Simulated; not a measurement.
Bk XXXVIII, 60 electrons, occupied as [Kr] 4d10 4f14 (the NIST ground configuration).

Calculated with a radial shooting solver on a logarithmic mesh with Libxc functionals: scalar-relativistic Kohn-Sham, OLYP, spin-unpolarised, spherical densities, finite nucleus; Fermi nuclear charge, rms radius 5.82 fm (estimated from 0.836 A^(1/3) + 0.57 fm).

Energy parts (hartree):
| part | energy |
|---|---|
| total | -31371.6913 |
| kinetic | 37836.6493 |
| electron-nucleus | -77413.5198 |
| Hartree | 8686.2992 |
| exchange-correlation | -481.1200 |

Orbitals (lengths in bohr, moments of r in powers of bohr; r(max) is where P^2 peaks; r(90%) holds 90 % of the orbital's charge):
| orbital | occ. | eigenvalue (hartree) | r(max) | r(90%) | <r^4> | <r^2> |
|---|---|---|---|---|---|---|
| 1s | 2 | -4898.764 | 0.007361 | 0.0235 | 1.471e-07 | 0.0002248 |
| 2s | 2 | -972.1017 | 0.04443 | 0.0827 | 0.00001956 | 0.003330 |
| 2p | 6 | -800.7152 | 0.03856 | 0.0819 | 0.00001881 | 0.003065 |
| 3s | 2 | -282.1916 | 0.1261 | 0.200 | 0.0006829 | 0.02127 |
| 3p | 6 | -235.1124 | 0.1301 | 0.212 | 0.0008461 | 0.02327 |
| 3d | 10 | -197.6711 | 0.1065 | 0.199 | 0.0006541 | 0.01942 |
| 4s | 2 | -105.0225 | 0.2785 | 0.414 | 0.01282 | 0.09514 |
| 4p | 6 | -89.41897 | 0.2994 | 0.450 | 0.01775 | 0.1112 |
| 4d | 10 | -74.98524 | 0.3005 | 0.471 | 0.02079 | 0.1179 |
| 4f | 14 | -60.30480 | 0.2553 | 0.465 | 0.01927 | 0.1079 |
| 5s | 0 | -52.49056 | 0.5434 | 0.764 | 0.1516 | 0.3348 |
| 5p | 0 | -46.56321 | 0.5923 | 0.832 | 0.2121 | 0.3954 |

The highest occupied level is 4f at -1641.0 eV. The electron density at the nucleus is 1.053e+07 e/bohr^3 (large components only). For comparison, the ionisation energy in NIST's Atomic Spectra Database is 1550 eV (theoretical). In exact Kohn-Sham theory the highest level is minus the ionisation energy, but local and semilocal functionals leave it too shallow, through self-interaction and a potential that decays too fast; potentials with the right tail come closer. Summed over all electrons, <r^2> = 3.949 bohr^2, which gives a Langevin (diamagnetic) susceptibility term of -3.13 x 10^-6 cm^3/mol.

Beside tabulated values, note that scalar-relativistic runs lack spin-orbit coupling.

The run behind this took 0.11 s of wall time on one thread of Arm Neoverse V2. The host was shared, so the time is rough.
